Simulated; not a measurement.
An input meant for HgH2⁻ (charge -1, doublet).

```yaml
crystal:
  periodic: [false, false, false]
  atoms:
    - {symbol: Hg, position_ang: [-0.000152, -0.000086, -0.000019]}
    - {symbol: H, position_ang: [-0.018475, -0.022898, 1.645840]}
    - {symbol: H, position_ang: [0.018628, 0.022985, -1.645822]}
basis:
  gaussian: {orbitals: def2-SVPD}
total_charge: -1
magnetization: {spin_polarized: true, initial_magnetization: 1}
hamiltonian: {xc: {name: wB97X-D}, dispersion: d3bj}
scf: {omitted_lower_state_checks: [starts]}
output: {forces: true}
```

```sh
$ dft run in.yaml --threads 4 --pin off --events-out ev --progress --plain --max-ram 3916MiB
```

Task: Predict how the program answers.

Result: The program refused the input. The method's name isn't one that the program takes here.
```
Error: YAML parse error: error: line 11 column 19: hamiltonian.xc: no functional is named "wB97X-D"; the names, which are not case-sensitive, are SVWN5, SPW92, PBE, PBE0, PBEsol, revPBE, revPBE0, RPBE, rPW86-PBE, HSE06, wPBEh, LC-wPBE, HISS, HF, BLYP, B3LYP, B3LYP5, BHLYP, CAM-B3LYP, r2SCAN, r2SCANh, r2SCAN0, r2SCAN50, B97, wB97, wB97X, wB97X-V, B97M-V, wB97M-V, B2PLYP, B2GP-PLYP, PBE0-DH, PBE-QIDH
 9 | total_charge: -1
10 | magnetization: {spin_polarized: true, initial_magnetization: 1}
11 | hamiltonian: {xc: {name: wB97X-D}, dispersion: d3bj}
12 | scf: {omitted_lower_state_checks: [starts]}
13 | output: {forces: true}
```

The run behind this (3 atoms in its input) lasted 0.05 s of wall time on 4 threads of Intel Xeon at 2.5 GHz. The host was shared, and the program was a development build.
